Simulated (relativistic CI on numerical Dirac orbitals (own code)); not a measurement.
Calculated at this level of theory: Dirac-Coulomb-Breit CI, separate exchange-only KLI orbitals for each configuration, QED by a radiative potential, unscaled Slater integrals (own radial code, finite nucleus).

Configuration list (outside the closed core [Ar] 3d10): 4s²4p⁶4d¹⁰4f¹³, 4s²4p⁶4d⁹4f¹⁴, 4s²4p⁶4d¹⁰4f¹²5s, 4s²4p⁶4d¹⁰4f¹¹5s², 4s²4p⁵4d¹⁰4f¹⁴, 4s²4p⁶4d¹⁰4f¹²5p, 4s²4p⁶4d¹⁰4f¹¹5s5p, 4s²4p⁶4d⁹4f¹³5s, 4s²4p⁶4d⁹4f¹²5s², 4s²4p⁶4d¹⁰4f¹²5d, 4s²4p⁶4d⁸4f¹⁴5s, 4s²4p⁶4d¹⁰4f¹¹5s5d, 4s²4p⁶4d¹⁰4f¹¹5p², 4s4p⁶4d¹⁰4f¹⁴, 4s²4p⁶4d⁹4f¹²5s5p, 4s²4p⁶4d⁹4f¹³5p, 4s²4p⁶4d¹⁰4f¹²5f, 4s²4p⁶4d⁸4f¹⁴5p, 4s²4p⁶4d¹⁰4f¹¹5p5d, 4s²4p⁶4d⁸4f¹³5s², 4s²4p⁶4d¹⁰4f¹²6s, 4s²4p⁶4d¹⁰4f¹²5g, 4s²4p⁶4d⁹4f¹²5p², 4s²4p⁵4d¹⁰4f¹²5s², 4s²4p⁶4d⁸4f¹⁴5d, 4s²4p⁶4d⁹4f¹³5d, 4s²4p⁶4d¹⁰4f¹¹5d², 4s²4p⁶4d¹⁰4f¹²6p, 4s²4p⁵4d⁹4f¹⁴5s, 4s²4p⁵4d¹⁰4f¹³5s, 4s²4p⁶4d¹⁰4f¹²6d, 4s²4p⁶4d⁹4f¹³6s, 4s²4p⁶4d¹⁰4f¹²7s, 4p⁶4d¹⁰4f¹⁴5s. Levels of other configurations are missing.

At this charge energies of transitions that change n are usually good to better than 1 %, and those within a shell (Δn = 0) to a few per cent.

Outline of the computed level scheme of Lv LVIII. Lowest level of each configuration: 4s²4p⁶4d¹⁰4f¹³ ²F°7/2 at 0.000 eV; 4s²4p⁶4d¹⁰4f¹²5s ⁴H13/2 at 461.276 eV; 4s²4p⁶4d⁹4f¹⁴ ²D5/2 at 563.078 eV; 4s²4p⁶4d¹⁰4f¹²5p ⁴G°11/2 at 583.877 eV.

Some strong electric-dipole decays among the lowest 45 levels: 4s²4p⁶4d⁹4f¹⁴ ²D5/2 → 4s²4p⁶4d¹⁰4f¹³ ²F°7/2 (4.5e+12 s⁻¹); 4s²4p⁶4d⁹4f¹⁴ ²D5/2 → 4s²4p⁶4d¹⁰4f¹³ ²F°5/2 (1.7e+11 s⁻¹); 4s²4p⁶4d¹⁰4f¹²5s ²D5/2 → 4s²4p⁶4d¹⁰4f¹³ ²F°7/2 (1.2e+11 s⁻¹); 4s²4p⁶4d¹⁰4f¹²5p ²F°7/2 → 4s²4p⁶4d¹⁰4f¹²5s ⁴F9/2 (6.8e+10 s⁻¹); 4s²4p⁶4d¹⁰4f¹²5p ²H°11/2 → 4s²4p⁶4d¹⁰4f¹²5s ²I13/2 (6.8e+10 s⁻¹); 4s²4p⁶4d¹⁰4f¹²5p ⁴G°11/2 → 4s²4p⁶4d¹⁰4f¹²5s ⁴H13/2 (6.6e+10 s⁻¹); 4s²4p⁶4d¹⁰4f¹²5p ²K°13/2 → 4s²4p⁶4d¹⁰4f¹²5s ²I11/2 (5.8e+10 s⁻¹); 4s²4p⁶4d¹⁰4f¹²5p ²I°13/2 → 4s²4p⁶4d¹⁰4f¹²5s ²H11/2 (5.7e+10 s⁻¹).

LS names give the leading component of a level, which can be under half, so a name can repeat, a term be missing and a line seem to break the LS rules.

Timing: the calculation behind this took 9.8 s of wall time on one thread (processor not recorded).
